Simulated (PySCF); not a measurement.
**How the method moves the HOMO and LUMO of `FC(F)(F)Br`**

CBrF₃.
Numbering: `[F:1][C:2]([F:3])([F:4])[Br:5]`

Structure used (PBE0-D3(BJ)/def2-SVP), in Å, numbered top down from 1:
```
atom  x, y, z in Å
F1    -0.5806   -0.6057   -1.0727
C2    -0.1158    0.0041   -0.0009
F3    -0.5958   -0.5922    1.0718
F4    -0.5220    1.2574   -0.0114
Br5    1.8142   -0.0636    0.0132
```

Basis pcSseg-2 throughout (PySCF), one geometry. Geometry: PBE0-D3(BJ)/def2-SVP; no solvent, vibrations or thermal averaging. The calculation is non-relativistic, for bromine too.

How do the orbital energies, the gap and the dipole change with the method?

| method | kind | HOMO (eV) | LUMO (eV) | gap (eV) | μ (D) | SCF cycles |
| --- | --- | --- | --- | --- | --- | --- |
| BLYP | GGA | -7.64 | -1.91 | 5.73 | 0.31 | 13 |
| B97-D | GGA | -7.77 | -1.91 | 5.86 | 0.22 | 12 |
| PBE | GGA | -7.79 | -1.94 | 5.85 | 0.24 | 12 |
| OPBE | GGA | -7.80 | -1.75 | 6.04 | 0.13 | 13 |
| BP86 | GGA | -7.89 | -2.05 | 5.84 | 0.22 | 13 |
| KT2 | GGA | -7.90 | -2.03 | 5.86 | 0.29 | 12 |
| KT3 | GGA | -7.90 | -2.00 | 5.90 | 0.29 | 12 |
| LDA | LDA | -7.98 | -2.20 | 5.78 | 0.29 | 13 |
| B97-2 | global hybrid | -8.93 | -1.00 | 7.94 | 0.34 | 12 |
| B3LYP | global hybrid | -8.95 | -1.26 | 7.69 | 0.42 | 12 |
| PBE0 | global hybrid | -9.21 | -0.92 | 8.29 | 0.36 | 12 |
| mPW1PW91 | global hybrid | -9.23 | -0.94 | 8.29 | 0.37 | 12 |
| BHandHLYP | global hybrid | -10.49 | 0.11 | 10.60 | 0.54 | 11 |
| CAM-B3LYP | range-separated hybrid | -10.63 | 0.16 | 10.79 | 0.49 | 11 |
| wB97X-D | range-separated hybrid | -11.09 | 0.95 | 12.04 | 0.39 | 12 |
| LC-wPBE | range-separated hybrid | -12.05 | 1.50 | 13.55 | 0.43 | 13 |
| HF | Hartree–Fock | -12.44 | 3.01 | 15.45 | 0.58 | 11 |

The HOMO spans 4.80 eV, from BLYP down to HF, and the gap runs from 5.73 eV (BLYP) to 15.45 eV (HF). Over the methods BLYP (0 %), B97-D (0 %), PBE (0 %), OPBE (0 %), BP86 (0 %), KT2 (0 %), KT3 (0 %), LDA (0 %), B97-2 (21 %), B3LYP (20 %), PBE0 (25 %), mPW1PW91 (25 %), BHandHLYP (50 %), HF (100 %), a straight line through the gap against the share of exact exchange rises by 0.96 eV for each 10 % (correlation coefficient 1.000). The dipole ranges from 0.13 D (OPBE) to 0.58 D (HF). This basis has no diffuse functions.

Reference dipole: 0.64 D (measured, gas; NIST CCCBDB Release 22 (SRD 101), experimental dipoles); nearest here: HF (0.58 D). 

The vertical ΔSCF ionisation energy at wB97X-D/def2-SVPD is 12.00 eV; −ε(HOMO) comes closest to it with LC-wPBE (12.05 eV).

Cost: 18 timed runs behind this (inputs of 5 atoms) took 9.4 to 26 s of wall time each (median 20 s), on one thread of Arm Neoverse V1 (where recorded). Among them: HF/pcSseg-2 NMR shielding, 9.4 s; PBE0/pcSseg-2 NMR shielding, 16 s; PBE/pcSseg-2 NMR shielding, 19 s; B97-D/pcSseg-2 NMR shielding, 20 s; OPBE/pcSseg-2 NMR shielding, 20 s; LC-wPBE/pcSseg-2 NMR shielding, 26 s. The times give a sense of scale, and aren't a controlled comparison. Some hosts were shared with other jobs, which can slow a run.
